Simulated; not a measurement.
Starting geometry of a relaxation: [GeH5Si]+ (intended: bonds 3 Ge–H, 1 Ge–Si, 2 H–Si), every atom displaced at random, sigma 0.20 A.

```xyz
7

Si     1.1820    -0.0453     0.2587
Ge    -0.8784    -0.1406     0.2100
H      2.3691     0.9604     0.1089
H      1.9097    -1.3989    -0.0787
H     -1.7083    -0.4181     1.2532
H     -1.0997     1.7269    -0.3326
H     -1.7744    -0.6844    -1.4195
```
Charge +1, spin multiplicity 1.

Where does a relaxation with PBE/def2-TZVP, restricted take it?

After 20 energy evaluations the energy has fallen by 3.25 eV and the intended bonds are there. Against the start: Newly counted as bonds: Ge2–H6 (1.96 → 1.53 Å), Ge2–H7 (1.94 → 1.53 Å). The end point (Cs): minimum.

Final geometry:
```xyz
7

Si     1.2771    -0.1640     0.0354
Ge    -1.1042     0.1647    -0.0991
H      2.2410     0.8771     0.4983
H      1.9585    -1.4616    -0.2457
H     -1.4653    -0.2628     1.3436
H     -1.3062     1.6620    -0.3629
H     -1.6009    -0.8154    -1.1695
```

Another start of this set ends 0.394 eV lower at this level (bonds 2 Ge–H, 1 Ge–Si, 3 H–Si; Cs). Bonds are judged by distance (1.2 times the sum of covalent radii, 1.32 for bridging hydrogen, 1.5 where pieces are held stiffly; atoms across a flat four-ring of two O, N, S or halogen bridges, and doubly bridged s-block atoms, are not joined).
